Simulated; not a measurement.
Reactions of FH3HfS3 (`[F][Hf]([SH])([SH])[SH]`).

Computed with an electronic-structure code on PBE0-D4/def2-TZVP structures; ΔE is electronic, products minus reactants. CBS: MP2 limit from def2 TZ/QZ plus the TZ coupled-cluster correction, frozen cores. This one scheme is used for every species. DFT in def2-TZVPP. Elements past krypton have def2 core potentials. For Hf outer-core shells are correlated without core-valence functions, which leaves a few kJ/mol of doubt a bond. Each species was taken in one conformer, which may not be the lowest.

```json
{"reaction": "`[F][Hf]([SH])([SH])[SH]` + `CO[Si](S)(Cl)Cl` → `[SH][Hf]([SH])([SH])[Cl]` + `CO[Si](F)(S)Cl`", "B2PLYP (eV)": "-0.35", "ωB97M-V (eV)": "-0.29", "CCSD/CBS(def2) (eV)": "-0.38"}
{"reaction": "`[F][Hf]([SH])([SH])[SH]` + H₂S → `[SH][Hf]([SH])([SH])[SH]` + H–F", "B2PLYP (eV)": "0.97", "ωB97M-V (eV)": "0.98", "CCSD/CBS(def2) (eV)": "0.89"}
{"reaction": "`[F][Hf]([SH])([SH])[SH]` + H₂O → `[OH][Hf]([SH])([SH])[SH]` + H–F", "B2PLYP (eV)": "0.44", "ωB97M-V (eV)": "0.42", "CCSD/CBS(def2) (eV)": "0.38"}
{"reaction": "`[F][Hf]([SH])([SH])[SH]` + HCl → `[SH][Hf]([SH])([SH])[Cl]` + H–F", "B2PLYP (eV)": "0.23", "ωB97M-V (eV)": "0.24", "CCSD/CBS(def2) (eV)": "0.15"}
{"reaction": "`[F][Hf]([SH])([SH])[SH]` + H–F → `[F][Hf]([F])([SH])[SH]` + H₂S", "B2PLYP (eV)": "-0.93", "ωB97M-V (eV)": "-0.94", "CCSD/CBS(def2) (eV)": "-0.85"}
{"reaction": "`[F][Hf]([SH])([SH])[SH]` + `FC1=N[SiH]1F` → `[F][Hf]([F])([SH])[SH]` + `F[SiH]1N=C1S`", "B2PLYP (eV)": "-1.30", "ωB97M-V (eV)": "-1.25", "CCSD/CBS(def2) (eV)": "-1.28"}
```

Question: Give the CCSD(T)/CBS values in the same order. (Best estimate.)

Answer: Computed: -0.38, 0.83, 0.38, 0.12, -0.80, -1.27 eV.

Largest T1 diagnostic: 0.017, for `[SH][Hf]([SH])([SH])[SH]`.

Wall-clock times of runs on species here (2 to 10 atoms): PBE0-D4/def2-TZVPP single point (13 runs), 0.15 to 9 s each on 2 to 4 threads, plus one NVIDIA H100 GPU for 3 of the runs; PBE0-D4/def2-TZVP vibrational analysis (11 runs), 0.8 s to 3.5 min each on 2 to 4 threads, plus one NVIDIA H100 GPU for one of the runs. They ran on various AMD EPYC and Arm Neoverse processors (where recorded). Some hosts and some GPUs were shared with other jobs. The program was a development build.
